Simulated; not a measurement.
Po24+, 60 electrons, occupied as [Kr] 4d10 4f14.

Calculated with a radial shooting solver on a logarithmic mesh with Libxc functionals: non-relativistic Kohn-Sham, PBE, spin-unpolarised, spherical densities, point nucleus; relativity is left out, which matters for an element this heavy.

Energy parts (hartree):
part                       energy
total                 -20448.9629
kinetic                20445.2786
electron-nucleus      -47249.5751
Hartree                 6710.0103
exchange-correlation    -354.6767

Orbitals (lengths in bohr, moments of r in powers of bohr; <r^-3> diverges for s and p1/2):
[
 {"orbital": "1s", "occ.": "2", "eigenvalue (hartree)": "-3075.864", "<r^-3>": "-"},
 {"orbital": "2s", "occ.": "2", "eigenvalue (hartree)": "-539.9914", "<r^-3>": "-"},
 {"orbital": "2p", "occ.": "6", "eigenvalue (hartree)": "-521.4226", "<r^-3>": "21170"},
 {"orbital": "3s", "occ.": "2", "eigenvalue (hartree)": "-146.7315", "<r^-3>": "-"},
 {"orbital": "3p", "occ.": "6", "eigenvalue (hartree)": "-137.8416", "<r^-3>": "4695"},
 {"orbital": "3d", "occ.": "10", "eigenvalue (hartree)": "-121.2685", "<r^-3>": "845.1"},
 {"orbital": "4s", "occ.": "2", "eigenvalue (hartree)": "-49.73347", "<r^-3>": "-"},
 {"orbital": "4p", "occ.": "6", "eigenvalue (hartree)": "-45.76473", "<r^-3>": "1173"},
 {"orbital": "4d", "occ.": "10", "eigenvalue (hartree)": "-38.42106", "<r^-3>": "191.6"},
 {"orbital": "4f", "occ.": "14", "eigenvalue (hartree)": "-28.39293", "<r^-3>": "46.63"}
]

The highest occupied level is 4f at -772.61 eV. Summed over all electrons, <r^2> = 6.710 bohr^2, which gives a Langevin (diamagnetic) susceptibility term of -5.31 x 10^-6 cm^3/mol.

Cost: the run behind this took 0.12 s (wall time) on one thread (processor not recorded).
